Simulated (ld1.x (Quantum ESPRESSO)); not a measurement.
Debugging a pseudopotential input (Zr, ld1.x (Quantum ESPRESSO) 7.5)

Command:

```bash
ld1.x < Zr.in > Zr.out
```

Input:

```
&input
   title='Zr', zed=40., rel=1, dft='SCAN', iswitch=3,
   config='[Kr] 4d2 5s2 5p0',
   nld=3, rlderiv=2.95, eminld=-6.0, emaxld=5.0, deld=0.02
 /
 &inputp
   pseudotype=2, tm=.true., lloc=2,
   nlcc=.false.,
   file_pseudopw='Zr.UPF', file_wfcaegen='ae.wfc', file_wfcncgen='nc.wfc', file_beta='beta', file_chi='chi'
 /
3
4S  1  0   2.00   0.00  2.00  2.00  0.0
4P  2  1   6.00   0.00  1.40  1.40  0.0
4D  3  2   2.00   0.00  2.70  2.70  0.0
 &test
   configts(1)='4s2 4p6 4d2 5s2 5p0'
 /
```

This is an input that runs to its end, with one change: functional typed as SCAN. The unchanged file is no sound one. The potential misses its own reference levels by up to 0.4 eV.

Q: How does the run end?

A: The program refuses the input: "set_dft_from_name: libxc needed for this functional".

```
Program LD1 v.7.5

 %%%%%%%%%%%%%%%%%%%%%%%%%%%%%%%%%%%%%%%%%%%%%%%%%%%%%%%%%%%%%%%%%%%%%%%%%%%%%%
     Error in routine set_dft_from_name (2):
     libxc needed for this functional
 %%%%%%%%%%%%%%%%%%%%%%%%%%%%%%%%%%%%%%%%%%%%%%%%%%%%%%%%%%%%%%%%%%%%%%%%%%%%%%

     stopping ...
```
